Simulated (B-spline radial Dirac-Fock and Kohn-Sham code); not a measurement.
These are calculated numbers from a B-spline atomic structure program; the model is configuration-average Dirac-Fock orbitals.

Question: This computed X-ray form factor belongs to an atom or ion in its tabulated ground configuration. Which?

| sin θ/λ (Å⁻¹) | f₀ |
| --- | --- |
| 0.12 | 44.824 |
| 0.23 | 44.360 |
| 0.27 | 44.122 |
| 0.38 | 43.287 |
| 0.54 | 41.646 |
| 0.63 | 40.534 |
| 1.24 | 31.168 |
| 1.73 | 24.094 |
| 2.04 | 20.685 |

Answer: Rf⁵⁹⁺, with 45 electrons in [Kr] 4d9. f₀ tends to the number of electrons as s goes to zero, which the first rows give only roughly, and the rate of fall reflects the nuclear charge, 104.

Question: This computed X-ray form factor belongs to an atom or ion in its tabulated ground configuration. Which?

```
sin θ/λ (Å⁻¹)     f₀
         0.04  4.000
         0.06  4.000
         0.09  4.000
         0.25  3.997
          0.4  3.993
         0.66  3.982
         0.84  3.971
         2.22  3.806
         4.63  3.275
```

Answer: No⁹⁸⁺, with 4 electrons in [He] 2s2. f₀ tends to the number of electrons as s goes to zero, which the first rows give only roughly, and the rate of fall reflects the nuclear charge, 102.

Question: This computed X-ray form factor belongs to an atom or ion in its tabulated ground configuration. Which?

```csv
sin θ/λ (Å⁻¹),f₀
0.05,8.000
0.25,7.992
0.8,7.923
0.9,7.902
1,7.879
1.2,7.827
1.4,7.766
3,7.006
5,5.655
```

Answer: Fm⁹²⁺, with 8 electrons in [He] 2s2 2p4. f₀ tends to the number of electrons as s goes to zero, which the first rows give only roughly, and the rate of fall reflects the nuclear charge, 100.

Question: This computed X-ray form factor belongs to an atom or ion in its tabulated ground configuration. Which?

```
sin θ/λ (Å⁻¹)     f₀
          0.1  8.991
          0.4  8.859
         0.45  8.822
          0.5  8.781
          0.9  8.315
          1.4  7.462
          1.8  6.651
          3.5  3.458
            5  2.002
```

Answer: Ag³⁸⁺, with 9 electrons in [He] 2s2 2p5. f₀ tends to the number of electrons as s goes to zero, which the first rows give only roughly, and the rate of fall reflects the nuclear charge, 47.
